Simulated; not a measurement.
Program: an electronic-structure code.

Input file:

```yaml
crystal:
  periodic: [false, false, false]
  atoms:
    - { symbol: B, position_ang: [-0.097661, 0.126336, -0.514078] }
    - { symbol: O, position_ang: [1.131874, -0.063427, -1.086499] }
    - { symbol: O, position_ang: [-0.332748, -0.11822, 0.81479] }
    - { symbol: C, position_ang: [0.663863, -0.571652, 1.699378] }
    - { symbol: H, position_ang: [1.537035, 0.107559, 1.730516] }
    - { symbol: C, position_ang: [-1.279746, 0.659525, -1.40551] }
    - { symbol: H, position_ang: [1.815227, -0.37255, -0.479865] }
    - { symbol: H, position_ang: [1.018598, -1.58605, 1.438441] }
    - { symbol: H, position_ang: [0.238669, -0.614839, 2.712687] }
    - { symbol: H, position_ang: [-1.298415, 0.162963, -2.389046] }
    - { symbol: H, position_ang: [-2.25767, 0.532978, -0.918165] }
    - { symbol: H, position_ang: [-1.139027, 1.737377, -1.602548] }
basis:
  gaussian: { orbitals: def2-SVP }
hamiltonian:
  xc: b3lyp
  dispersion: d4
neb:
  order_check: false
  images: 0
  f_tol: 0.03
  max_iterations: 8
  max_displacement: 0.5
  optimiser: fire
  final_atoms:
    - { symbol: B, position_ang: [-0.4502682, -0.15216609, 0.10229281] }
    - { symbol: O, position_ang: [1.80794305, 0.24839404, -0.76364581] }
    - { symbol: O, position_ang: [-0.12052026, -1.43625571, 0.35999585] }
    - { symbol: C, position_ang: [-0.0787756, -0.51152504, 1.54088027] }
    - { symbol: H, position_ang: [2.36086584, 0.51769331, -0.01748555] }
    - { symbol: C, position_ang: [-1.19362073, 0.64911743, -0.9978446] }
    - { symbol: H, position_ang: [1.77004585, -0.71773867, -0.68377544] }
    - { symbol: H, position_ang: [0.93145408, -0.38097398, 1.94971703] }
    - { symbol: H, position_ang: [-0.82843277, -0.76462642, 2.30122548] }
    - { symbol: H, position_ang: [-1.07081776, 0.19432644, -1.99298536] }
    - { symbol: H, position_ang: [-2.27289059, 0.65878241, -0.75785608] }
    - { symbol: H, position_ang: [-0.8549839, 1.69497228, -1.0404176] }
  initial_path:
    images:
      - { positions_ang: [[-0.097661, 0.126336, -0.514078], [1.131874, -0.063427, -1.086499], [-0.332748, -0.11822, 0.81479], [0.663863, -0.571652, 1.699378], [1.537035, 0.107559, 1.730516], [-1.279746, 0.659525, -1.40551], [1.815227, -0.37255, -0.479865], [1.018598, -1.58605, 1.438441], [0.238669, -0.614839, 2.712687], [-1.298415, 0.162963, -2.389046], [-2.25767, 0.532978, -0.918165], [-1.139027, 1.737377, -1.602548]] }
      - { positions_ang: [[-0.11266495, 0.03191519, -0.45490259], [1.221083, 0.00150228, -0.97945114], [-0.32030462, -0.41956343, 0.73527262], [0.59637428, -0.54852464, 1.64600745], [1.46919871, 0.12220916, 1.45048184], [-1.25232917, 0.66065705, -1.31865978], [1.85459153, -0.42011089, -0.608325], [1.02811439, -1.46908138, 1.59480478], [0.09848479, -0.45252104, 2.56452455], [-1.26125727, 0.23057914, -2.32192362], [-2.24041622, 0.53168704, -0.86560774], [-1.08087549, 1.73125153, -1.44212038]] }
      - { positions_ang: [[-0.1276689, -0.06250562, -0.39572718], [1.31029201, 0.06643156, -0.87240327], [-0.30786123, -0.72090686, 0.65575524], [0.52888556, -0.52539729, 1.59263691], [1.40136243, 0.13685933, 1.17044767], [-1.22491233, 0.66178909, -1.23180956], [1.89395606, -0.46767178, -0.736785], [1.03763078, -1.35211276, 1.75116856], [-0.04169941, -0.29020308, 2.41636211], [-1.22409955, 0.29819528, -2.25480125], [-2.22316244, 0.53039607, -0.81305048], [-1.02272398, 1.72512606, -1.28169276]] }
      - { positions_ang: [[-0.14267285, -0.15692643, -0.33655178], [1.39950101, 0.13136084, -0.76535541], [-0.29541785, -1.02225029, 0.57623787], [0.46139684, -0.50226993, 1.53926636], [1.33352614, 0.15150949, 0.89041351], [-1.1974955, 0.66292114, -1.14495933], [1.9333206, -0.51523267, -0.86524499], [1.04714717, -1.23514415, 1.90753235], [-0.18188362, -0.12788512, 2.26819966], [-1.18694182, 0.36581142, -2.18767887], [-2.20590866, 0.52910511, -0.76049322], [-0.96457247, 1.71900059, -1.12126514]] }
      - { positions_ang: [[-0.1576768, -0.25134724, -0.27737637], [1.48871002, 0.19629012, -0.65830755], [-0.28297447, -1.32359372, 0.49672049], [0.39390813, -0.47914257, 1.48589582], [1.26568985, 0.16615965, 0.61037934], [-1.17007867, 0.66405318, -1.05810911], [1.97268513, -0.56279356, -0.99370499], [1.05666356, -1.11817553, 2.06389613], [-0.32206783, 0.03443285, 2.12003722], [-1.14978409, 0.43342756, -2.12055649], [-2.18865488, 0.52781414, -0.70793597], [-0.90642096, 1.71287512, -0.96083752]] }
      - { positions_ang: [[-0.23082465, -0.22655196, -0.18245907], [1.56851828, 0.2093161, -0.68464212], [-0.24236091, -1.35175922, 0.46253933], [0.27573719, -0.48723819, 1.49964193], [1.53948385, 0.25404307, 0.45341312], [-1.17596418, 0.66031924, -1.04304298], [1.92202531, -0.60152983, -0.9162226], [1.02536119, -0.93387514, 2.03535135], [-0.44865906, -0.16533197, 2.16533429], [-1.13004251, 0.37365228, -2.08866371], [-2.20971381, 0.56055621, -0.72041599], [-0.8935617, 1.70839941, -0.98073254]] }
      - { positions_ang: [[-0.3039725, -0.20175667, -0.08754178], [1.64832653, 0.22234208, -0.71097668], [-0.20174736, -1.37992472, 0.42835817], [0.15756626, -0.49533381, 1.51338804], [1.81327784, 0.34192648, 0.2964469], [-1.1818497, 0.6565853, -1.02797686], [1.87136549, -0.64026611, -0.83874022], [0.99405882, -0.74957475, 2.00680658], [-0.5752503, -0.36509679, 2.21063135], [-1.11030093, 0.313877, -2.05677093], [-2.23077273, 0.59329828, -0.73289602], [-0.88070243, 1.7039237, -1.00062756]] }
      - { positions_ang: [[-0.37712035, -0.17696138, 0.00737552], [1.72813479, 0.23536806, -0.73731125], [-0.16113381, -1.40809021, 0.39417701], [0.03939533, -0.50342943, 1.52713416], [2.08707184, 0.4298099, 0.13948067], [-1.18773522, 0.65285136, -1.01291073], [1.82070567, -0.67900239, -0.76125783], [0.96275645, -0.56527437, 1.9782618], [-0.70184153, -0.56486161, 2.25592842], [-1.09055935, 0.25410172, -2.02487814], [-2.25183166, 0.62604034, -0.74537605], [-0.86784317, 1.69944799, -1.02052258]] }
      - { positions_ang: [[-0.4502682, -0.15216609, 0.10229281], [1.80794305, 0.24839404, -0.76364581], [-0.12052026, -1.43625571, 0.35999585], [-0.0787756, -0.51152504, 1.54088027], [2.36086584, 0.51769331, -0.01748555], [-1.19362073, 0.64911743, -0.9978446], [1.77004585, -0.71773867, -0.68377544], [0.93145408, -0.38097398, 1.94971703], [-0.82843277, -0.76462642, 2.30122548], [-1.07081776, 0.19432644, -1.99298536], [-2.27289059, 0.65878241, -0.75785608], [-0.8549839, 1.69497228, -1.0404176]] }
```

Command:

```bash
$ dft run input.yaml --threads 2 --pin off --max-ram 3072MiB --backend cpu --events-out ev --progress --plain --runs-dir out
```

**Question.** What does the program answer?

**Answer.** The input was rejected before any iteration.

```
Error: 2 input errors — fix all and re-run
  1. invalid value for `neb.images`: must be ≥ 1; got 0
  2. invalid value for `neb.initial_path`: its number of entries is 9 where neb.images is 0 — a listed band holds both endpoints and every movable image in path order, neb.images + 2 = 2 entries, and is never re-spaced: set neb.images to 7, or list 2 entries
```

Timing: the B3LYP-D4/def2-SVP path search behind this (12 atoms in its input) lasted 0.06 s of wall time on 2 threads of Intel Xeon Platinum 8488C (Sapphire Rapids). The host was shared, and the program was a development build.
